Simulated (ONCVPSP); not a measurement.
# Cutoff test, Sm, ONCV

* Element: samarium (Sm)
* Generator: ONCVPSP 4.0.1
* Type: optimised norm-conserving Vanderbilt (ONCV)
* Functional: PW91
* Relativity: fully relativistic
* Frozen core: [Kr] 4d10
* Valence charge: 16
* Reference configuration: 4f6 5s2 5p6 (charge +2)
* Partial waves: 5s: rc 2.30 bohr, ncon 4, nbas 8, qcut 6.5 1/bohr, 2 projectors, debl 0.7 Ha; 5p: rc 2.70 bohr, ncon 4, nbas 8, qcut 5.5 1/bohr, 1 projector; d scattering state at 0.45 Ha: rc 2.45 bohr, ncon 4, nbas 8, qcut 4.5 1/bohr, 2 projectors, debl 2.9 Ha; 4f: rc 1.55 bohr, ncon 4, nbas 8, qcut 10.5 1/bohr, local
* Local potential: the f channel
* Core correction: Teter function, fcfact 4.5, rcfact 1.65

Open shells are filled in proportion to 2j + 1.

In the s channel the program set the typed energies aside and used -2.082, 0.050 Ha. In the d channel the program set the typed energies aside and used 0.050, 2.950 Ha (j = l + 1/2; the other j can differ).

Q: For each optimised wave give the share of its norm inside rc, the residual kinetic energy above qcut (Ha) and the cutoffs (Ha) for errors of 10, 1, 0.1 and 0.01 mHa per electron.

A:

```csv
wave,norm inside rc,residual KE,10 mHa,1 mHa,0.1 mHa,0.01 mHa
5s,0.955,2.6e-08,8.9,12.1,14.7,16.7
s projector 2,0.095,5.1e-08,8.0,11.8,14.9,17.2
5p j=3/2,0.943,1.2e-08,4.7,6.2,7.4,8.9
5p j=1/2,0.961,4.1e-09,5.4,7.3,8.9,10.3
d projector 1 j=5/2,0.202,1.8e-05,5.4,7.2,8.9,12.4
d projector 2 j=5/2,0.139,4.7e-04,7.5,9.4,15.3,26.4
d projector 1 j=3/2,0.586,3.0e-05,5.5,7.5,9.2,13.8
d projector 2 j=3/2,0.142,7.0e-04,7.7,9.8,16.7,37.9
4f j=7/2,0.854,7.2e-05,43.7,49.4,54.4,113.2
4f j=5/2,0.862,7.4e-05,43.8,49.4,54.5,113.7
```

The occupied waves need 49 Ha and 54 Ha for 1 and 0.1 mHa. Note: ghosts flagged at negative energy: s at -267.5 eV, p3/2 at -49.2 eV, p1/2 at -39.1 eV; GHOST(+) flagged for d3/2 at 112.5 eV, d5/2 at 160.8 eV. A true bound ghost makes a file unfit for plane-wave use. The potential misses its own reference levels by up to 0.3 eV. 4 of 4 tests not solved or not reliable.

The ONCVPSP run behind this took 6.8 s of wall time on one thread (processor not recorded).
